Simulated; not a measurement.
Values are calculated unless marked as measured or tabulated.
Correlation energies from several functionals, in hartree. Species: Xe [Xe]; Ca2+ [Ar]; F2+ [He] 2s2 2p3; No+ [Rn] 5f14 7s1. Level of theory: non-relativistic Kohn-Sham, LDA (Slater exchange, Perdew-Wang correlation), spin-polarised, spherical densities, point nucleus (a radial shooting solver on a logarithmic mesh with Libxc functionals). Every spin shell is full or empty, so the densities are truly spherical. Functionals are evaluated on that one density, not self-consistently.

functional       Xe      Ca2+       F2+      No+
PW92        -5.1782   -1.5123  -0.48605  -10.935
Wigner      -2.8817  -0.94677  -0.27787  -5.4706
Chachiyo    -5.1109   -1.4864  -0.47008  -10.826
PBE         -2.9155  -0.73942  -0.19385  -6.5911
PBEsol      -3.2951  -0.85791  -0.23438  -7.3345
LYP         -2.7462  -0.78880  -0.21818  -5.6248
P86         -3.3069  -0.84162  -0.21372  -7.3725
TPSS        -2.9174  -0.74381  -0.19923  -6.5858
SCAN        -2.9078  -0.72459  -0.19587  -6.6630

Run times: 4 timed runs behind this needed 0.11 to 0.31 s of wall time each, on one thread (processor not recorded).
